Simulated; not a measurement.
Task: Coherent X-ray form factor from a spherical all-electron density. All-electron calculation, scalar-relativistic Kohn-Sham, exchange-only LDA, spin-polarised, spherical densities, point nucleus. Program: a radial shooting solver on a logarithmic mesh with Libxc functionals.

| sin(theta)/lambda (1/angstrom) | f0 (electrons) |
|---|---|
| 0.05 | 62.878 |
| 0.1 | 62.514 |
| 0.15 | 61.915 |
| 0.2 | 61.095 |
| 0.25 | 60.068 |
| 0.3 | 58.855 |
| 0.4 | 55.961 |
| 0.5 | 52.606 |
| 0.6 | 48.988 |
| 0.8 | 41.638 |
| 1 | 34.916 |
| 1.25 | 28.058 |
| 1.5 | 22.987 |
| 2 | 16.968 |

The species is in the configuration that NIST lists as its ground one. Which atom or ion scatters so?

Result: The thorium ion Th27+, [Kr] 4d10 4f14 5s2 5p1. Extrapolating in s^2 from the first two rows gives f0(0) = 63.0, near the electron count 63; among species with that count, the fall with angle is slower the higher Z, and the table is that of Z = 90; from so few rows the species is fixed only to a neighbour or two.

Run time: the calculation behind this took 0.29 s of wall time on one thread (processor not recorded).
